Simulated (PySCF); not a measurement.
These compounds are isomers of formula C$_{5}$H$_{9}$NOSi.

A. `CO[C@@H]1C[C@]1([SiH3])C#N`
B. SMILES CC(/N=C\C(=C)[SiH3])=O
C. SMILES N#CCO[SiH]1CCC1

Spectrum 1. 13C{1H} NMR (computed): δ 180.6 (C), 158.5 (CH), 155.2 (CH2), 150.1 (C), 28.2 (CH3).

Spectrum 2. 13C{1H} NMR (computed): δ 125.3 (C), 66.7 (CH), 60.3 (CH3), 21.5 (CH2), -2.9 (C).

Spectrum 3. 13C{1H} NMR (computed): δ 120.8 (C), 51.5 (CH2), 22.9 (CH2), 15.1 (CH2).

Theory: σ from GIAO-PBE0/pcSseg-1, GFN2-xTB structure, in PySCF 2.14.0 with density-fitted response routines (no relativistic terms, single conformer, in vacuum, rapidly exchanging positions averaged).

δ = σ(ref) − σ, references computed at the same level: TMS for 13C (σref 186.93). Shifts are as computed. Against solution values, carbons near 30 ppm lie about +3 ppm off and those near 130 ppm about +5 ppm. Of 1211 compounds with measured shifts, 218 miss one by over three times the rms of a fit or turn the order of signals round; such compounds aren't used in these exercises.

Match each spectrum to its structure.

## Answers

1–B, 2–A, 3–C.

- Spectrum 1 (B): 5 13C signals; δC 180.6 is an amide carbonyl carbon; δC 155.2 is a terminal =CH2 carbon.
- Spectrum 2 (A): 5 13C signals; δC 125.3 is a nitrile carbon; δC 66.7 is a three-membered-ring carbon.
- Spectrum 3 (C): 4 13C signals; δC 120.8 is a nitrile carbon; δC 51.5 is an sp3 CH2 bonded to O, α to a nitrile.

Run times: 3 timed runs behind this (PBE0/pcSseg-1 NMR shielding; inputs of 17 atoms) took 27 to 75 s of wall time each, on one thread of various Arm Neoverse and Intel Xeon processors. The hosts were shared with other jobs.
